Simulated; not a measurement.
Values are calculated unless marked as measured or tabulated.
All-electron atom: Ar6+ in [Ne] 3s2. Code: a radial shooting solver on a logarithmic mesh with Libxc functionals. Model: Dirac Kohn-Sham, PBE, spin-unpolarised, spherical densities, finite nucleus; Fermi nuclear charge, rms radius 3.4274 fm.

Radial electron density D(r) = 4 pi r^2 rho(r):

```
   r/bohr * D(r) (the largest magnitude, 20.9, reaches the edge; | marks zero)
 0.007851 |     *
 0.009901 |        *
  0.01239 |            *
  0.01562 |                 *
   0.0197 |                        *
  0.02465 |                                *
  0.03108 |                                        *
   0.0392 |                                                *
  0.04904 |                                                     *
  0.06185 |                                                      *
  0.07799 |                                                  *
  0.09758 |                                            *
   0.1231 |                                     *
   0.1552 |                                     *
   0.1942 |                                          *
   0.2448 |                                                   *
   0.3088 |                                                     *
   0.3863 |                                              *
   0.4872 |                              *
   0.6144 |               *
   0.7686 |        *
   0.9694 |      *
    1.222 |    *
    1.529 |  *
    1.929 |*
    2.432 *
    3.043 *
    3.838 *
```

D(r) has 2 maxima, at r = 0.0580, 0.294 bohr, and minima at 0.142 bohr, inside which lie 2.18 electrons.

Time and hardware: the run behind this took 0.04 s on one thread (processor not recorded).
